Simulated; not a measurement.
Species: the uranium ion U2+. Configuration: [Rn] 5f4. Calculated with a radial shooting solver on a logarithmic mesh with Libxc functionals: scalar-relativistic Kohn-Sham, LDA (Slater exchange, Perdew-Wang correlation), spin-polarised, spherical densities, point nucleus; open shells are filled with parallel spins first (spin-orbit coupling, left out, can overturn this in heavy ions).

Unscreened Slater integrals over Kohn-Sham orbitals (cm^-1). They are taken over the spin-up orbitals. Empty in this configuration: 7s.

F0(5f,5f): 132620
F2(5f,5f): 63981
F4(5f,5f): 41028
F6(5f,5f): 29843
F0(5f,6p): 116200
F2(5f,6p): 54222
G2(5f,6p): 40612
G4(5f,6p): 29085
F0(5f,6s): 132030
G3(5f,6s): 44569
F0(5f,5d): 162490
F2(5f,5d): 72340
F4(5f,5d): 45329
G1(5f,5d): 82668
G3(5f,5d): 50675
G5(5f,5d): 36003
F0(5f,7s): 69132
G3(5f,7s): 6431.5
F0(6p,6p): 107910
F2(6p,6p): 58954
F0(6p,6s): 118060
G1(6p,6s): 73277
F0(6p,5d): 131950
F2(6p,5d): 43552
G1(6p,5d): 13054
G3(6p,5d): 12359
F0(6p,7s): 67516
G1(6p,7s): 7734.5
F0(6s,6s): 133270
F0(6s,5d): 157000
G2(6s,5d): 27658
F0(6s,7s): 69419
G0(6s,7s): 3295.2
F0(5d,5d): 222350
F2(5d,5d): 117740
F4(5d,5d): 80099
F0(5d,7s): 72600
G2(5d,7s): 2949.8
F0(7s,7s): 56079

Derived for the open shells (J is the average intra-shell exchange parameter used in DFT+U). 5f: F4/F2 = 0.641, F6/F2 = 0.466, J = (286 F2 + 195 F4 + 250 F6)/6435 = 5246 cm^-1.

The calculation behind this needed 0.34 s of wall time on one thread (processor not recorded).
